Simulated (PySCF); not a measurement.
A species of formula C10H10 has this rotational fingerprint, computed with PBE0-D3(BJ)/def2-SVP geometry optimisation, gas phase in PySCF:

- Rotational constants: A = 2472, B = 934.8, C = 889.6 MHz
- Dipole components: |μa| = 0.06 D, |μb| = 0.07 D, |μc| = 0.00 D
- Inertial defect: -176.93 u·Å²
- κ: -0.94

Problem. Which candidate fits, each taken in the one conformer that was computed?
A. `[CH:1]1=[C:2]([c:3]2[cH:4][cH:5][cH:6][cH:7][cH:8]2)[CH2:9][CH2:10]1` with C1–C2–C3–C4 0°
B. `[CH2:1]=[CH:2][C:3](=[CH2:4])[c:5]1[cH:6][cH:7][cH:8][cH:9][cH:10]1` with C1–C2–C3–C4 180°, C2–C3–C5–C6 90°
C. `[CH:1]#[C:2][CH2:3][C:4]1=[CH:5][C:6]2([CH:7]=[CH:8]1)[CH2:9][CH2:10]2` with C2–C3–C4–C5 126°
D. `[CH2:1]=[CH:2][C:3]1=[CH:4][CH:5]=[CH:6][CH:7]=[CH:8][C:9]1=[CH2:10]` with C1–C2–C3–C4 173°
E. `CC#CC1=CC=CC12CC2`

Solution. B. It is C=CC(=C)c1ccccc1, a near-prolate asymmetric top, point group Cs. The candidates at the same level (rigid rotor, commonest isotopes):

```csv
SMILES,A (MHz),B (MHz),C (MHz),μa (D),μb (D),μc (D),Δ (u·Å²),point group,rotor
C#CCC1=CC2(C=C1)CC2,3877,708.1,675.2,1.47,0.38,0.09,-95.52,C1,near-prolate asymmetric top
C=CC1=CC=CC=CC1=C,2337,1130,852.6,0.27,0.16,0.27,-70.56,C1,asymmetric top
C1=C(c2ccccc2)CC1,3935,821.3,685.4,0.05,0.09,0.00,-6.45,Cs,near-prolate asymmetric top
CC#CC1=CC=CC12CC2,2460,918.5,708.3,0.64,1.16,0.00,-42.23,–,asymmetric top
C=CC(=C)c1ccccc1,2472,934.8,889.6,0.06,0.07,0.00,-176.93,Cs,near-prolate asymmetric top
```

`CC#CC1=CC=CC12CC2` has C 20 % too low; `C#CCC1=CC2(C=C1)CC2` has A 57 % too high; `C=CC1=CC=CC=CC1=C` has B 21 % too high; `C1=C(c2ccccc2)CC1` has A 59 % too high. In the right answer the mirror of this Cs structure is the ab plane, so μc vanishes by symmetry. No structure here is proved a minimum.

Time and hardware: 5 timed runs behind this (PBE0-D3(BJ)/def2-SVP geometry optimisation; inputs of 20 atoms) needed 39 s to 3.4 min of wall time each (median 1.7 min), on one thread (processor not recorded).
